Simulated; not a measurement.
The technetium ion Tc+, configuration [Ar] 3d10 4s2 4p5 4d5 5s1 4f1 (not the ground configuration). All-electron calculation, scalar-relativistic Kohn-Sham, PBEsol, spin-polarised, spherical densities, finite nucleus; open shells are filled with parallel spins first (spin-orbit coupling, left out, can overturn this in heavy ions); Fermi nuclear charge, rms radius 4.4112 fm. Program: a radial shooting solver on a logarithmic mesh with Libxc functionals.

Radial electron density D(r) = 4 pi r^2 rho(r):

r (bohr),D(r) (e/bohr),spin D(r)
0.002188,3.605,0.000676
0.003014,6.166,0.00116
0.00415,10.27,0.00193
0.00567,16.29,0.00309
0.007808,24.89,0.00483
0.01075,35.53,0.00727
0.01469,46.02,0.0107
0.02023,53.34,0.0165
0.02786,53.74,0.0285
0.03806,48.67,0.0543
0.05241,46.61,0.104
0.07161,55.51,0.173
0.09861,67.09,0.246
0.1358,61.24,0.378
0.1855,45.23,0.737
0.2555,46.28,1.19
0.3518,51.55,0.835
0.4807,33.48,-0.00523
0.6619,14.44,1.06
0.9116,12.30,3.89
1.245,10.19,4.75
1.715,4.796,3.22
2.362,1.720,1.54
3.227,0.5468,0.540
4.443,0.1560,0.156
6.119,0.1348,0.135
8.36,0.1365,0.136
11.51,0.05050,0.0505
15.85,0.005565,0.00556
21.66,0.0001385,0.000139

D(r) has 5 maxima, at r = 0.0241, 0.107, 0.330, 0.956, 7.30 bohr, and minima at 0.0484, 0.213, 0.809, 5.26 bohr, inside which lie 2.03, 11.10, 29.34, 41.17 electrons.

Timing: the calculation behind this needed 0.23 s (wall time) on one thread (processor not recorded).
